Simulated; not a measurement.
Values are calculated unless marked as measured or tabulated.
Question: Rg I, 111 electrons, occupied as [Rn] 5f14 6d10 7s1 (a chosen configuration; the ground configuration is not known). Code: a radial shooting solver on a logarithmic mesh with Libxc functionals. Model: Dirac Kohn-Sham, BP86, spin-unpolarised, spherical densities, finite nucleus; Fermi nuclear charge, rms radius 6.05 fm (estimated from 0.836 A^(1/3) + 0.57 fm). Some entries of the table are withheld. Estimate them.

orbital,occ.,eigenvalue (eV),<r> (bohr)
1s1/2,2,-186728.1,0.009997
2s1/2,2,-37758.07,0.04099
2p1/2,2,(1),0.03186
2p3/2,4,(2),0.04508
3s1/2,2,(3),0.1085
3p1/2,2,-9605.351,0.1003
3p3/2,4,-7121.081,0.1239
3d3/2,4,-6367.979,0.1056
3d5/2,6,-5938.452,0.1120
4s1/2,2,-2855.901,0.2330
4p1/2,2,-2622.704,0.2284
4p3/2,4,-1918.081,0.2715
4d3/2,4,-1553.094,0.2630
4d5/2,6,-1438.138,0.2745
4f5/2,6,-958.9309,(4)
4f7/2,8,-925.2577,(5)
5s1/2,2,-727.2008,0.4622
5p1/2,2,(6),0.4699
5p3/2,4,(7),0.5552
5d3/2,4,-271.7874,0.5888
5d5/2,6,-243.3346,0.6146
6s1/2,2,-124.9169,(8)
6p1/2,2,-88.2536,1.023
5f5/2,6,-65.6428,0.7233
5f7/2,8,-59.8185,0.7411
6p3/2,4,-48.2984,1.266
7s1/2,1,-8.5474,2.572
6d3/2,4,-8.2984,(9)
6d5/2,6,-5.5752,(10)

Answer: 
(1) 2p1/2 eigenvalue (eV): -36799.62
(2) 2p3/2 eigenvalue (eV): -26497.75
(3) 3s1/2 eigenvalue (eV): -10080.59
(4) 4f5/2 <r> (bohr): 0.2540
(5) 4f7/2 <r> (bohr): 0.2593
(6) 5p1/2 eigenvalue (eV): -623.3874
(7) 5p3/2 eigenvalue (eV): -423.5326
(8) 6s1/2 <r> (bohr): 0.9543
(9) 6d3/2 <r> (bohr): 1.761
(10) 6d5/2 <r> (bohr): 1.943

The calculation behind this took 0.24 s of wall time on one thread (processor not recorded).
